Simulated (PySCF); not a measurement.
## Correlation energy of Fm⁸²⁺ (fermium, charge +82)

[Ar], closed-shell 1S. Calculation: PySCF 2.14, in an uncontracted even-tempered set (16 s from 31 bohr⁻², ratio 2.5; 13 p from 40 bohr⁻², ratio 2.5; 4 d from 160 bohr⁻², ratio 2.7; 4 f from 240 bohr⁻², ratio 2.7); scalar relativity by spin-free X2C-1e. Frozen: 1s2; 16 electrons correlated; the 18 highest virtual orbitals of each spin left out.

| level | correlation energy (mhartree) |
| --- | --- |
| CCSD | -774.29 |
| (T) | -0.36 |
| CCSD(T) | -774.65 |

Diagnostics: T1 = 7.9e-05, D1 = 0.0002, largest double amplitude 0.008.

Is a single reference adequate?

Yes, within this model without spin-orbit coupling: T1 lies below 0.03 and no double amplitude reaches 0.07.

At this charge the one-electron X2C treatment keeps the bare 1/r₁₂, with no two-electron picture change or Breit term. The effect here is smaller than on the frozen 1s shell; and a scalar Hamiltonian misses the large spin-orbit splitting of the p shells, which matters for ns² → np² pairs.
